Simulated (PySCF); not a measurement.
BCl, charge +2, singlet, geometry from GFN2-xTB of the parent state; PySCF with R2SCAN/aug-cc-pVDZ.

The PySCF input:
```python
from pyscf import gto, scf, dft

mol = gto.Mole()
mol.atom = '''
    B    -0.00000000   -0.00000000   -1.16598762
    Cl    0.00000000    0.00000000    0.34293754
'''
mol.basis = 'aug-cc-pvdz'
mol.charge = 2
mol.verbose = 4
mol.build()

mf = dft.RKS(mol)
mf.xc = 'r2scan'
mf.kernel()
```

Question: What does PySCF print? Leave out banner, timings and long lists.

Answer: 
```
PySCF version 2.14.0

[INPUT] verbose = 4
[INPUT] num. atoms = 2
[INPUT] num. electrons = 20
[INPUT] charge = 2
[INPUT] spin (= nelec alpha-beta = 2S) = 0
[INPUT] symmetry False subgroup None
[INPUT] Mole.unit = angstrom
[INPUT] Symbol           X                Y                Z      unit          X                Y                Z       unit  Magmom
[INPUT]  1 B      0.000000000000   0.000000000000  -1.165987620000 AA    0.000000000000   0.000000000000  -2.203397266433 Bohr   0.0
[INPUT]  2 Cl     0.000000000000   0.000000000000   0.342937540000 AA    0.000000000000   0.000000000000   0.648058028432 Bohr   0.0

nuclear repulsion = 29.8093398669289
number of shells = 16
number of NR pGTOs = 85
number of NR cGTOs = 50
basis = aug-cc-pvdz
ecp = {}

******** <class 'pyscf.dft.rks.RKS'> ********
method = RKS
initial guess = minao
damping factor = 0
level_shift factor = 0
DIIS = <class 'pyscf.scf.diis.CDIIS'>
diis_start_cycle = 1
diis_space = 8
diis_damp = 0
SCF conv_tol = 1e-09
SCF conv_tol_grad = None
SCF max_cycles = 50
direct_scf = True
direct_scf_tol = 1e-13
XC library pyscf.dft.libxc version 7.1.2
    S. Lehtola, C. Steigemann, M. J. T. Oliveira, and M. A. L. Marques,  SoftwareX 7, 1–5 (2018)
XC functionals = r2scan
    J. W. Furness, A. D. Kaplan, J. Ning, J. P. Perdew, and J. Sun,  J. Phys. Chem. Lett. 11, 8208–8215 (2020)
    J. W. Furness, A. D. Kaplan, J. Ning, J. P. Perdew, and J. Sun,  J. Phys. Chem. Lett. 11, 9248–9248 (2020)
    J. W. Furness, A. D. Kaplan, J. Ning, J. P. Perdew, and J. Sun,  J. Phys. Chem. Lett. 11, 8208–8215 (2020)
    J. W. Furness, A. D. Kaplan, J. Ning, J. P. Perdew, and J. Sun,  J. Phys. Chem. Lett. 11, 9248–9248 (2020)
radial grids:
    Treutler-Ahlrichs [JCP 102, 346 (1995); DOI:10.1063/1.469408] (M4) radial grids

becke partition: Becke, JCP 88, 2547 (1988); DOI:10.1063/1.454033
pruning grids: <function nwchem_prune>
grids dens level: 3
symmetrized grids: False
atomic radii adjust function: <function treutler_atomic_radii_adjust>
small_rho_cutoff = 0
Set gradient conv threshold to 3.16228e-05
Initial guess from minao.
tot grids = 32928
init E= -485.260585955575
  HOMO = -0.407543230012185  LUMO = -0.244352778402818  gap/eV = 4.44064
cycle= 1 E= -483.738375111641  delta_E= 1.52  |g|= 0.403  |ddm|= 1.69
  HOMO = -1.00895710644323  LUMO = -0.951040091834948  gap/eV = 1.57600
cycle= 2 E= -483.43911580797  delta_E= 0.299  |g|= 1.11  |ddm|= 1.37
  HOMO = -1.01756471231655  LUMO = -0.885160269423564  gap/eV = 3.60291
cycle= 3 E= -483.814498584094  delta_E= -0.375  |g|= 0.106  |ddm|= 0.942
  HOMO = -0.977248499962641  LUMO = -0.85942866623089  gap/eV = 3.20604
cycle= 4 E= -483.817409784726  delta_E= -0.00291  |g|= 0.0219  |ddm|= 0.139
  HOMO = -0.980606739181452  LUMO = -0.860553495185814  gap/eV = 3.26682
cycle= 5 E= -483.817528340269  delta_E= -0.000119  |g|= 0.00408  |ddm|= 0.0181
  HOMO = -0.980373444378146  LUMO = -0.860723153786803  gap/eV = 3.25585
cycle= 6 E= -483.817533598371  delta_E= -5.26e-06  |g|= 0.000401  |ddm|= 0.00357
  HOMO = -0.980392594984661  LUMO = -0.860718321196665  gap/eV = 3.25650
cycle= 7 E= -483.817533641019  delta_E= -4.26e-08  |g|= 6.13e-05  |ddm|= 0.000604
  HOMO = -0.980380831959698  LUMO = -0.860717439433973  gap/eV = 3.25621
cycle= 8 E= -483.817533642286  delta_E= -1.27e-09  |g|= 4.84e-06  |ddm|= 6.64e-05
  HOMO = -0.980381665061424  LUMO = -0.860718315798729  gap/eV = 3.25621
cycle= 9 E= -483.817533642293  delta_E= -6.82e-12  |g|= 2.7e-07  |ddm|= 6.05e-06
  HOMO = -0.980381624992976  LUMO = -0.86071837027562  gap/eV = 3.25620
Extra cycle  E= -483.817533642294  delta_E= -4.55e-13  |g|= 6.69e-07  |ddm|= 8.11e-07
converged SCF energy = -483.817533642294
```
